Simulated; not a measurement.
Geometry optimisation, RKS PBE0-D4/def2-SVPD.

The input (input.yaml):

```yaml
crystal:
  periodic: [false, false, false]
  atoms:
    - { symbol: O, position_ang: [2.5597, 1.0298, -0.4227] }
    - { symbol: C, position_ang: [1.3495, 0.9699, -0.0663] }
    - { symbol: B, position_ang: [0.5205, -0.3378, -0.3615] }
    - { symbol: F, position_ang: [1.2549, -1.4268, -1.0501] }
    - { symbol: Si, position_ang: [-1.2872, -0.5081, 0.2221] }
    - { symbol: H, position_ang: [0.8803, 1.8118, 0.4579] }
    - { symbol: H, position_ang: [-1.6958, 0.71655, 0.87742] }
    - { symbol: H, position_ang: [-1.35834, -1.66503, 1.11575] }
    - { symbol: H, position_ang: [-2.18721, -0.76988, -0.99002] }
basis:
  gaussian: { orbitals: def2-SVPD }
hamiltonian:
  xc: pbe0
  dispersion: d4
relax:
  f_tol: 0.015
  max_steps: 40
```

Command:

```bash
$ dft run input.yaml --threads 2 --pin off --max-ram 3072MiB --backend cpu --events-out ev --progress --plain --runs-dir out
```

**Question.** Where does it end, and by what steps?

**Answer.** The run ended unconverged. After 39 steps the energy has fallen by 0.843 eV; O1 moved furthest, 1.82 Å.

| step | energy less start (eV) | largest force component (eV/Å) | accepted |
| --- | --- | --- | --- |
| 0 | 0.0000 | 4.266 | yes |
| 2 | -0.6875 | 0.887 | yes |
| 4 | -0.7116 | 0.887 | yes |
| 6 | -0.7446 | 0.216 | yes |
| 8 | -0.7501 | 0.085 | yes |
| 10 | -0.7584 | 0.132 | yes |
| 12 | -0.7524 | 1.562 | no |
| 14 | -0.7739 | 0.522 | yes |
| 16 | -0.7581 | 1.203 | no |
| 18 | -0.7914 | 0.176 | yes |
| 20 | -0.7795 | 1.145 | no |
| 22 | -0.8079 | 0.393 | yes |
| 24 | -0.8193 | 0.066 | yes |
| 26 | -0.8055 | 0.836 | no |
| 28 | -0.8282 | 0.273 | yes |
| 30 | -0.8267 | 0.659 | no |
| 32 | -0.8355 | 0.193 | yes |
| 34 | -0.8039 | 1.992 | no |
| 36 | -0.8404 | 0.359 | yes |
| 38 | -0.8417 | 0.119 | yes |
| 39 | -0.8426 | 0.062 | yes |

```xyz
9
Properties=species:S:1:pos:R:3
O 1.623 1.005 1.132
C 1.469 0.955 -0.070
B 0.417 -0.087 -0.688
F 0.745 -0.629 -1.856
Si -1.271 -0.642 0.309
H 2.097 1.603 -0.735
H -1.821 0.503 1.092
H -0.919 -1.750 1.250
H -2.304 -1.136 -0.650
```

Time of the run: 93 s on 2 threads of Intel(R) Xeon(R) 6975P-C (Granite Rapids) (shared host), peak memory 0.34 GiB.
